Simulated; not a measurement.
Results of a calculation; reference values are marked as such.
At, configuration [Hg] 6p4 7p1 (not the ground configuration). Level of theory: scalar-relativistic Kohn-Sham, PBE, spin-polarised, spherical densities, finite nucleus; open shells are filled with parallel spins first (spin-orbit coupling, left out, can overturn this in heavy ions); Fermi nuclear charge, rms radius 5.5391 fm (a radial shooting solver on a logarithmic mesh with Libxc functionals).

Normalised radial functions P(r) = r R(r), r in bohr:

r,5d up,5d down,6s up
0.001949,0.0001,0.0001,0.0651
0.002728,0.0002,0.0002,0.0778
0.003817,0.0005,0.0005,0.0895
0.005385,0.0013,0.0013,0.0969
0.007535,0.0031,0.0031,0.0944
0.01063,0.0076,0.0076,0.0745
0.01487,0.0176,0.0177,0.0314
0.02098,0.0399,0.0401,-0.0372
0.02936,0.0836,0.0839,-0.1111
0.04141,0.1623,0.1629,-0.1486
0.05795,0.2718,0.2729,-0.0912
0.08109,0.3724,0.3739,0.0671
0.1144,0.3553,0.3567,0.2059
0.1601,0.1006,0.1010,0.1139
0.2258,-0.3399,-0.3412,-0.1898
0.3159,-0.5645,-0.5666,-0.2714
0.4457,-0.1970,-0.1976,0.1194
0.6236,0.5539,0.5563,0.4459
0.8797,1.0548,1.0589,0.1097
1.231,0.9378,0.9394,-0.5633
1.723,0.5126,0.5074,-0.8529
2.43,0.1701,0.1641,-0.6106
3.4,0.0324,0.0306,-0.2419
4.796,0.0027,0.0025,-0.0475
6.711,0.0001,0.0001,-0.0044
9.467,0.0000,0.0000,-0.0001
13.25,0.0000,0.0000,0.0000
18.69,0.0000,0.0000,0.0000
26.15,0.0000,0.0000,0.0000

5d up: eigenvalue -44.965 eV, 2 radial nodes at r = 0.174, 0.490 bohr, <r> = 1.12 bohr, 90 % of the charge inside 1.67 bohr. 5d down: eigenvalue -44.712 eV, 2 radial nodes at r = 0.174, 0.490 bohr, <r> = 1.12 bohr, 90 % of the charge inside 1.66 bohr. 6s up: eigenvalue -24.699 eV, 5 radial nodes at r = 0.0176, 0.0714, 0.184, 0.411, 0.930 bohr, <r> = 1.93 bohr, 90 % of the charge inside 2.78 bohr.

Cost: the run behind this needed 0.34 s (wall time) on one thread (processor not recorded).
